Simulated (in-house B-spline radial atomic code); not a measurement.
Inner levels of bohrium as electrons are removed. A shift is the extra binding of the orbital against the neutral atom ([Rn] 5f14 6d3/2(4) 6d5/2(1) 7s2). The density at the nucleus is averaged over the nuclear charge. Computed with a B-spline radial code for spherical atoms: Dirac-Hartree-Fock, jj configuration that fills j = l - 1/2 first, finite nuclei.

For ions that NIST doesn't list, the configuration is carried over from the isoelectronic series.

A number in brackets counts the electrons of a j subshell.

| ion | configuration | shift of 3p1/2 (eV) | shift of 4f7/2 (eV) | shift of 5d5/2 (eV) | radius of 3p1/2 (bohr) | radius of 4f7/2 (bohr) | radius of 5d5/2 (bohr) | Σ<r²> (bohr²) | change of density at nucleus (bohr⁻³) |
| --- | --- | --- | --- | --- | --- | --- | --- | --- | --- |
| Bh22+ | [Xe] 4f14 5d10 5f5/2(5) 6s2 | 532.35 | 519.73 | 477.17 | 0.10752 | 0.27293 | 0.62283 | 14.348 | 7606.5 |
| Bh23+ | [Xe] 4f14 5d10 5f5/2(4) 6s2 | 572.45 | 558.52 | 510.87 | 0.10751 | 0.27266 | 0.61898 | 13.659 | 8713.9 |
| Bh24+ | [Xe] 4f14 5d10 5f5/2(3) 6s2 | ? | ? | ? | ? | ? | ? | ? | ? |
| Bh25+ | [Xe] 4f14 5d10 5f5/2(2) 6s2 | 655.39 | 638.52 | 579.86 | 0.1075 | 0.27207 | 0.61127 | 12.364 | 11040.5 |
| Bh26+ | [Xe] 4f14 5d10 5f5/2(1) 6s2 | 698.22 | 679.7 | 615.13 | 0.1075 | 0.27175 | 0.60744 | 11.754 | 12259.5 |
| Bh27+ | [Xe] 4f14 5d10 5f5/2(1) 6s1 | 732.48 | 712.81 | 645.09 | 0.1075 | 0.27158 | 0.60507 | 10.853 | 1510.3 |
| Bh28+ | [Xe] 4f14 5d10 5f5/2(1) | ? | ? | ? | ? | ? | ? | ? | ? |
| Bh29+ | [Xe] 4f14 5d10 | 812.13 | 789.35 | 711.89 | 0.10749 | 0.27105 | 0.59891 | 9.4316 | -8904.5 |
| Bh30+ | [Xe] 4f14 5d3/2(4) 5d5/2(5) | 860.33 | 834.35 | 749.46 | 0.10747 | 0.27065 | 0.59447 | 8.955 | -7807 |

Problem. Fill in the row of Bh24+.

Solution. shift of 3p1/2 (eV): 613.47; shift of 4f7/2 (eV): 598.12; shift of 5d5/2 (eV): 545.1; radius of 3p1/2 (bohr): 0.10751; radius of 4f7/2 (bohr): 0.27238; radius of 5d5/2 (bohr): 0.61512; Σ<r²> (bohr²): 12.998; change of density at nucleus (bohr⁻³): 9858.7.

Problem. Fill in the row of Bh28+.

Solution. shift of 3p1/2 (eV): 767.22; shift of 4f7/2 (eV): 746.34; shift of 5d5/2 (eV): 675.36; radius of 3p1/2 (bohr): 0.10749; radius of 4f7/2 (bohr): 0.27141; radius of 5d5/2 (bohr): 0.6027; Σ<r²> (bohr²): 9.9742; change of density at nucleus (bohr⁻³): -9626.4.

Cost: 10 timed runs behind this took 0.83 to 2.4 s of wall time each (median 1.2 s), on one thread (processor not recorded).
